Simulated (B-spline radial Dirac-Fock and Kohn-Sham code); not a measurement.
How the binding energies of Db⁷⁶⁺ add up

System: Db⁷⁶⁺, configuration 1s2 2s2 2p6 3s2 3p6 3d10 4s1 (predicted ground configuration); nuclear rms radius 5.9599 fm (A = 268).

These are calculated numbers from a B-spline atomic structure program; the model is ΔSCF Dirac-Fock with Breit, self-energy and vacuum polarisation, finite nucleus, configuration average. Correlation and solid-state effects are left out. Energies are counted from the vacuum level. Subshells whose hole state is unreliable or did not converge are left out.

All terms are in eV, carry their sign (relaxation lowers the binding energy) and add up to the binding energy; ⟨r⟩ is the mean radius of the orbital in the initial state.

```csv
subshell,−ε (Koopmans),relaxation,Gaunt,retardation,self-energy,vacuum polarisation,binding energy,⟨r⟩ (bohr)
1s,167593.7,-69.31,-848.00,81.53,-601.61,186.26,166342.6,0.011
2s,37559.0,-25.38,-114.12,9.49,-109.65,33.66,37353.0,0.045
2p1/2,36583.7,-29.18,-188.08,15.05,-18.85,6.62,36369.2,0.036
2p3/2,28960.8,-21.14,-109.58,28.14,-10.61,-0.81,28846.8,0.048
3p1/2,13213.1,-4.93,-42.97,2.99,-5.61,1.90,13164.5,0.109
3p3/2,11298.8,-3.19,-25.00,6.67,-3.44,-0.23,11273.6,0.129
3d3/2,10668.3,-4.81,-19.79,2.18,1.03,-0.27,10646.6,0.110
3d5/2,10311.1,-4.08,-14.59,2.39,0.20,-0.24,10294.8,0.116
4s,6774.3,-0.35,-9.96,1.17,-9.45,2.97,6758.6,0.232
```

For the deepest level, K (1s), the Breit terms make up -0.461 % of the binding energy, QED -0.250 % and orbital relaxation -0.042 %.

Spin-orbit splittings: 2p 7522.4 eV, 3p 1890.8 eV, 3d 351.8 eV.

Going to the tabulated ground configuration of the next ion removes an electron from N1 (4s), computed at 6758.6 eV. NIST lists 6760 ± 110 eV as the ionisation energy of this species (theoretical), +1.36 eV from the computed value, within the stated uncertainty.
